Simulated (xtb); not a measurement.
xtb input (GFN2-xTB):

```bash
xtb mol.xyz --gfn 2 --sp --chrg 0 --uhf 0
```
mol.xyz:
```
4

Sn     0.00095792    -0.18867299     0.00075827
O      0.01020342    -2.00967040     0.00807684
O      0.79733647     1.59842090    -0.03295547
O     -0.81352691     1.59045568     0.02013942
```

End of the output:

```
         :::::::::::::::::::::::::::::::::::::::::::::::::::::
         ::                     SUMMARY                     ::
         :::::::::::::::::::::::::::::::::::::::::::::::::::::
         :: total energy             -14.095312783327 Eh    ::
         :: gradient norm              0.057529855139 Eh/a0 ::
         :: HOMO-LUMO gap              2.360131754197 eV    ::
         ::.................................................::
         :: SCC energy               -14.104867687503 Eh    ::
         :: -> isotropic ES            0.003421547142 Eh    ::
         :: -> anisotropic ES          0.009979069065 Eh    ::
         :: -> anisotropic XC         -0.016600891776 Eh    ::
         :: -> dispersion             -0.002009590619 Eh    ::
         :: repulsion energy           0.009554904176 Eh    ::
         :: add. restraining           0.000000000000 Eh    ::
         :: total charge              -0.000000000000 e     ::
         :::::::::::::::::::::::::::::::::::::::::::::::::::::

           -------------------------------------------------
          |                Property Printout                |
           -------------------------------------------------

    * Orbital Energies and Occupations

         #    Occupation            Energy/Eh            Energy/eV
      -------------------------------------------------------------
         1        2.0000           -0.9263043             -25.2060
Note: The following floating-point exceptions are signalling: IEEE_UNDERFLOW_FLAG IEEE_DENORMAL
normal termination of xtb
         2        2.0000           -0.7177768             -19.5317
         3        2.0000           -0.7003121             -19.0565
         4        2.0000           -0.6883658             -18.7314
         5        2.0000           -0.5944403             -16.1755
         6        2.0000           -0.5668460             -15.4247
         7        2.0000           -0.5567486             -15.1499
         8        2.0000           -0.5346937             -14.5498
         9        2.0000           -0.5315877             -14.4652
        10        2.0000           -0.4963204             -13.5056
        11        2.0000           -0.4845627             -13.1856 (HOMO)
        12                         -0.3978294             -10.8255 (LUMO)
        13                         -0.3151960              -8.5769
        14                         -0.2463475              -6.7035
        15                         -0.2120079              -5.7690
        16                         -0.2068644              -5.6291
        17                         -0.1942991              -5.2871
        18                         -0.1064487              -2.8966
        19                          0.0021663               0.0589
        20                          0.1054330               2.8690
        21                          0.3576954               9.7334
      -------------------------------------------------------------
                  HL-Gap            0.0867332 Eh            2.3601 eV
             Fermi-level           -0.4411961 Eh          -12.0056 eV

     #   Z          covCN         q      C6AA      α(0)
     1  50 Sn       2.322     0.605   392.550    40.843
     2   8 O        0.778    -0.220    18.431     5.754
     3   8 O        1.426    -0.193    17.444     5.627
     4   8 O        1.426    -0.193    17.444     5.627

 Mol. C6AA /au·bohr⁶  :       1018.889919
 Mol. C8AA /au·bohr⁸  :      75970.329492
 Mol. α(0) /au        :         57.850276

Wiberg/Mayer (AO) data.
largest (>0.10) Wiberg bond orders for each atom

 ---------------------------------------------------------------------------
     #   Z sym  total        # sym  WBO       # sym  WBO       # sym  WBO
 ---------------------------------------------------------------------------
     1  50 Sn   3.114 --     2 O    1.356     4 O    0.879     3 O    0.879
     2   8 O    1.915 --     1 Sn   1.356     4 O    0.279     3 O    0.279
     3   8 O    2.162 --     4 O    1.003     1 Sn   0.879     2 O    0.279
     4   8 O    2.162 --     3 O    1.003     1 Sn   0.879     2 O    0.279
 ---------------------------------------------------------------------------

Topologies differ in total number of bonds
Writing topology from bond orders to xtbtopo.mol

molecular dipole:
                 x           y           z       tot (Debye)
 q only:        0.003      -0.539       0.002
   full:        0.003      -0.500       0.002       1.271
molecular quadrupole (traceless):
                xx          xy          yy          xz          yz          zz
 q only:        2.407       0.044      -6.151       0.044       0.040       3.744
  q+dip:        2.637       0.057      -8.547       0.108       0.059       5.910
   full:        5.495       0.101     -14.330       0.110       0.094       8.835

           -------------------------------------------------
          | TOTAL ENERGY              -14.095312783327 Eh   |
          | GRADIENT NORM               0.057529855139 Eh/α |
          | HOMO-LUMO GAP               2.360131754197 eV   |
           -------------------------------------------------

------------------------------------------------------------------------
------------------------------------------------------------------------
 total:
 SCF:
```
